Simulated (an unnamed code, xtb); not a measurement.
Relaxing a trial structure of CH5AlFO+

The starting geometry of this gas-phase singlet has its atoms placed at random.

```xyz
9

C    -0.4400    1.6550    1.3850
Al    1.2185    0.6033   -0.0335
F     1.6996   -0.0515   -1.7637
O    -0.6223    2.1205   -0.3020
H     0.5826    2.3165   -0.6358
H     1.1968    0.9752    1.7284
H     0.7119    0.0916   -1.5841
H     1.7884   -0.4493    0.9125
H    -0.1497    0.2792   -0.1424
```

Question: One run relaxed it with r2SCAN-D4/def2-SVP. What is a likely outcome?

Answer: It ends as a structure with F3 bridging Al2 and H7, given below by its coordinates. Distances that change by over a tenth: Al2–H5 (1.92 → 3.80 Å), Al2–H9 (1.41 → 1.57 Å). Contacts that open: Al2–H6 (1.80 → 2.88 Å), Al2–H7 (1.71 → 2.68 Å). Contacts that close: C1–Al2 (2.42 → 2.06 Å), C1–O4 (1.76 → 1.27 Å), C1–H6 (1.81 → 1.11 Å), O4–H5 (1.27 → 0.98 Å).

The energy falls by 11.68 eV over 26 steps:

```tsv
step	E − E(last) (eV)
1	11.677
4	4.796
7	3.053
9	2.721
12	2.503
15	1.696
18	0.441
20	0.111
23	0.005
26	0.000
```

Final geometry (Å):

```yaml
atoms:
  - { symbol: C, position_ang: [0.4409, 1.8747, 0.1303] }
  - { symbol: Al, position_ang: [0.6883, -0.1651, 0.3020] }
  - { symbol: F, position_ang: [1.6916, -0.2975, -1.4227] }
  - { symbol: O, position_ang: [-0.2221, 2.4734, 1.0386] }
  - { symbol: H, position_ang: [-0.3028, 3.4481, 0.9388] }
  - { symbol: H, position_ang: [0.8432, 2.5426, -0.6622] }
  - { symbol: H, position_ang: [1.6761, -1.0104, -2.0387] }
  - { symbol: H, position_ang: [1.8145, -0.4202, 1.3706] }
  - { symbol: H, position_ang: [-0.6439, -0.9051, -0.0923] }
```

From the same start GFN2-xTB ends elsewhere, differing in C1–H8 (1.09 against 2.95 Å here), Al2–O4 (1.81 against 2.89 Å here), Al2–H8 (2.73 against 1.57 Å here).

From so rough a start the end depends on the optimiser's path, so another program may land elsewhere. The end wasn't checked by frequencies. Run with the unnamed code, 36 s on 2 threads of AMD EPYC 7R43 64-Core Processor (Zen 3), on a shared host.
